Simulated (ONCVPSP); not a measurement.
Cutoff test, osmium (Os), ONCV

```json
{
 "Element": "osmium",
 "Generator": "ONCVPSP 4.0.1",
 "Type": "optimised norm-conserving Vanderbilt (ONCV)",
 "Functional": "PBE",
 "Relativity": "scalar-relativistic",
 "Frozen core": "[Kr] 4d10 4f14",
 "Valence charge": "16",
 "Reference configuration": "5s2 5p6 5d6 6s2",
 "Partial waves": "5s+6s: rc 1.75 bohr, ncon 5, nbas 8, qcut 8.8 1/bohr, 3 projectors, debl 3.1 Ha; 5p: rc 1.50 bohr, ncon 3, nbas 7, qcut 9.7 1/bohr, 1 projector; 5d: rc 1.50 bohr, ncon 3, nbas 6, qcut 7.6 1/bohr, 2 projectors, debl 1.6 Ha",
 "Local potential": "polynomial inside 1.20 bohr (lpopt 5, dvloc0 4 Ha)",
 "Core correction": "Teter function fitted to the true core (icmod 2), fcfact 0.6"
}
```

Task: For each optimised wave give the share of its norm inside rc, the residual kinetic energy above qcut (Ha) and the cutoffs (Ha) for errors of 10, 1, 0.1 and 0.01 mHa per electron.

Result:

```csv
wave,norm inside rc,residual KE,10 mHa,1 mHa,0.1 mHa,0.01 mHa
5s,0.975,6.3e-07,21.5,27.1,31.5,34.8
6s,0.092,4.0e-07,17.4,24.5,29.8,33.9
s projector 3,0.104,4.0e-06,21.2,27.9,33.0,37.4
5p,0.815,4.3e-07,22.8,30.8,36.6,41.1
5d,0.411,3.4e-06,12.8,16.7,19.8,23.1
d projector 2,0.175,5.3e-06,13.5,17.5,20.5,24.0
```

The occupied waves need 31 Ha and 37 Ha for 1 and 0.1 mHa.

The ONCVPSP run behind this took 3.2 s on one thread (processor not recorded).
